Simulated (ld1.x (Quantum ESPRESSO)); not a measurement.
# Building the TM potential for samarium (Sm) (PBE, scalar-relativistic).

ld1.x (Quantum ESPRESSO) 7.5 was run on this input:

```
&input
   title='Sm', zed=62., rel=1, dft='PBE', iswitch=3,
   config='[Xe] 4f6 5d0 6s1.5 6p0',
   nld=4, rlderiv=2.95, eminld=-5.0, emaxld=5.0, deld=0.02
 /
 &inputp
   pseudotype=2, tm=.true., lloc=-1, rcloc=1.35,
   nlcc=.false.,
   file_pseudopw='Sm.UPF', file_wfcaegen='ae.wfc', file_wfcncgen='nc.wfc', file_beta='beta', file_chi='chi'
 /
4
5S  1  0   2.00   0.00  2.25  2.25  0.0
5P  2  1   6.00   0.00  2.70  2.70  0.0
5D  3  2   0.00   0.00  2.20  2.20  0.0
4F  4  3   6.00   0.00  0.70  0.70  0.0
 &test
   configts(1)='4f6 5s2 5p6 5d0 6s1.5 6p0'
 /
```

Command:

```bash
ld1.x < Sm.in > Sm.out
```

Output (shortened: banner, matrices, multipoles, cross overlaps and the repeated all-electron block are left out):

```
[... start of the log left out ...]

      Generating local potential from pseudized AE potential:
      Matching radius rcloc =   1.3500

      Local pseudo, rcloc= 1.347 Estimated cut-off energy=    13.58 Ry

      Wfc   5S  rcut= 2.277  Using Troullier-Martins method

      Wfc   5P  rcut= 2.712  Using Troullier-Martins method

      Wfc   5D  rcut= 2.221  Using Troullier-Martins method

      Wfc   4F  rcut= 0.703  Using Troullier-Martins method

       Warning: n=2, l=0 expected 1 nodes, found 2
       Setting wfc to zero for this iteration
       (This warning will only be printed once per wavefunction)

     ------------------- End of pseudopotential generation -------------------

     Computing logarithmic derivative in   2.94213

       Warning: n=1, l=0 expected 0 nodes, found 1
       Setting wfc to zero for this iteration
       (This warning will only be printed once per wavefunction)

       Warning: n=2, l=1 expected 0 nodes, found 1
       Setting wfc to zero for this iteration
       (This warning will only be printed once per wavefunction)

 %%%%%%%%%%%%%%%%%%%%%%%%%%%%%%%%%%%%%%%%%%%%%%%%%%%%%%%%%%%%%%%%%%%%%%%%%%%%%%
     Error in routine run_pseudo (1):
     Errors in PS-KS equation
 %%%%%%%%%%%%%%%%%%%%%%%%%%%%%%%%%%%%%%%%%%%%%%%%%%%%%%%%%%%%%%%%%%%%%%%%%%%%%%

     stopping ...
```

The run stopped because the pseudo-atom solver did not find the valence states with the expected number of nodes, which is the usual sign of a ghost state.

The run took about 1.4 s on one core of a shared server CPU.
